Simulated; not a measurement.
Calculated with an electronic-structure code (gas phase, PBE0-D4/def2-TZVP geometries, no zero-point term in ΔE). CCSD(T)/CBS is the MP2 limit (def2-TZVPP, def2-QZVPP) plus CCSD(T) − MP2 in def2-TZVPP, frozen cores. One conformer a species, not always the lowest. Close contacts that the SMILES don't draw, and that count in the energies: S···Al 2.52 Å in `[CH3][Al]([CH3])[CH2]S`.

Consider the redistribution: `B[CH2][Al]([CH3])[CH3]` + `F[Si](F)(F)S` → `B[Si](F)(F)F` + `[CH3][Al]([CH3])[CH2]S`.

`B[CH2][Al]([CH3])[CH3]`:

Z-matrix (Å, degrees):
```
C
Al 1 2.003
B 1 1.502 2 100.8
H 1 1.093 2 102.2 3 122.2
H 1 1.095 2 100.8 3 -121.1
C 2 1.949 1 119.2 3 83.4
C 2 1.950 1 117.6 3 -100.0
H 3 1.202 1 120.9 2 -85.7
H 3 1.202 1 120.8 2 88.1
H 6 1.093 2 113.0 1 11.9
H 6 1.097 2 109.6 1 -107.4
H 6 1.094 2 112.2 1 134.7
H 7 1.097 2 110.4 1 -74.3
H 7 1.093 2 112.9 1 166.0
H 7 1.094 2 111.5 1 43.8
```

`F[Si](F)(F)S`:

Z-matrix (Å, degrees):
```
Si
F 1 1.574
F 1 1.573 2 106.1
F 1 1.571 2 108.6 3 -116.5
S 1 2.089 2 112.9 3 124.2
H 5 1.346 1 92.3 2 -59.8
```

`B[Si](F)(F)F`:

```xyz
7

B     1.109    0.503    0.123
Si   -0.714   -0.301   -0.085
F    -0.967   -1.359    1.065
F    -1.899    0.744   -0.013
F    -0.865   -1.050   -1.470
H     2.070   -0.173   -0.079
H     1.266    1.636    0.460
```

`[CH3][Al]([CH3])[CH2]S`:

```xyz
14

C    -1.315    0.931   -1.364
Al    0.021    0.197   -0.139
C     0.604    1.098    1.501
C     0.917   -1.471   -0.652
S    -0.420   -2.226    0.395
H    -0.889    1.744   -1.963
H    -1.691    0.179   -2.063
H    -2.173    1.348   -0.830
H     1.143    2.020    1.259
H    -0.242    1.387    2.132
H     1.278    0.484    2.106
H     1.888   -1.828   -0.316
H     0.720   -1.849   -1.656
H     0.157   -2.013    1.590
```

| level | ΔE (kcal/mol) |
| --- | --- |
| HF/def2-QZVPP | 38.9 |
| HF/CBS(def2) | 38.9 |

Q: What does CCSD(T)/CBS give? (An estimate is asked.)

A: The calculation gave: +39.3 kcal/mol. The listed levels differ from it by -0.4, -0.4 kcal/mol.

Largest T1 diagnostic among the species: 0.012.

CCSD(T)/CBS has its own doubt, a few kJ/mol and more with outer-core shells, so smaller differences from it don't rank the levels.

Wall times of runs on species here (6 to 15 atoms): PBE0-D4/def2-TZVPP single point (4 runs), 2.4 to 4.2 s each; MP2/def2-QZVPP single point (4 runs), 14 to 34 s each; PBE0-D4/def2-TZVP relaxation (4 runs), 19 s to 1.9 min each; PBE0-D4/def2-TZVP vibrational analysis (3 runs), 76 s to 3.8 min each; CCSD(T)/def2-TZVPP single point (4 runs), 70 s to 16 min each. They ran on 2 to 4 threads of Arm Neoverse V1 or Arm Neoverse V2 (where recorded). Some hosts were shared, and the program was a development build.
